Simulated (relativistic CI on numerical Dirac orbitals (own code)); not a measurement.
Radial parameters of Cn110+

Method of calculation: Dirac-Coulomb-Breit CI, separate exchange-only KLI orbitals for each configuration, model QED (radiative potential, 1s self-energy scaled to tabulated hydrogen-like ionisation energies up to Z = 110 and extrapolated), unscaled Slater integrals (own radial code, finite nucleus).

Slater integrals F^k, G^k are unscaled and averaged over j, outside the closed core (none); ζ comes from projecting the Hamiltonian with its Breit term on Σ l·s of the shell.

- 1s.2s: G^0(1s,2s) = 1.3029e+06 cm⁻¹; <r>(1s) = 0.009731, <r^2>(1s) = 0.0001382, <r>(2s) = 0.03859, <r^2>(2s) = 0.001836 (bohr units).
- 1s.2p: G^1(1s,2p) = 1.0648e+06, ζ(2p) = 6.5456e+07 cm⁻¹; <r>(1s) = 0.00973, <r^2>(1s) = 0.0001382, <r>(2p) = 0.03777, <r^2>(2p) = 0.001804 (bohr units).
- 1s.3s: G^0(1s,3s) = 325220 cm⁻¹; <r>(1s) = 0.009724, <r^2>(1s) = 0.000138, <r>(3s) = 0.09478, <r^2>(3s) = 0.01044 (bohr units).

Averages of the first 10 configurations, taken without configuration mixing, which lowers the lowest level and can move excited configurations by several eV; other configurations of the list can lie among them:

```json
{"Configuration": "1s2", "Parity": "even", "States": "1", "Average energy above the lowest level (eV)": "3"}
{"Configuration": "1s.2s", "Parity": "even", "States": "4", "Average energy above the lowest level (eV)": "155024"}
{"Configuration": "1s.2p", "Parity": "odd", "States": "12", "Average energy above the lowest level (eV)": "163092"}
{"Configuration": "1s.3s", "Parity": "even", "States": "4", "Average energy above the lowest level (eV)": "187567"}
{"Configuration": "1s.3p", "Parity": "odd", "States": "12", "Average energy above the lowest level (eV)": "189963"}
{"Configuration": "1s.3d", "Parity": "even", "States": "20", "Average energy above the lowest level (eV)": "191632"}
{"Configuration": "1s.4s", "Parity": "even", "States": "4", "Average energy above the lowest level (eV)": "198364"}
{"Configuration": "1s.4p", "Parity": "odd", "States": "12", "Average energy above the lowest level (eV)": "199352"}
{"Configuration": "1s.4d", "Parity": "even", "States": "20", "Average energy above the lowest level (eV)": "200047"}
{"Configuration": "1s.4f", "Parity": "odd", "States": "28", "Average energy above the lowest level (eV)": "200264"}
```

Run time: a run of the calculation behind this took 2.9 s (wall time) on one thread (processor not recorded).
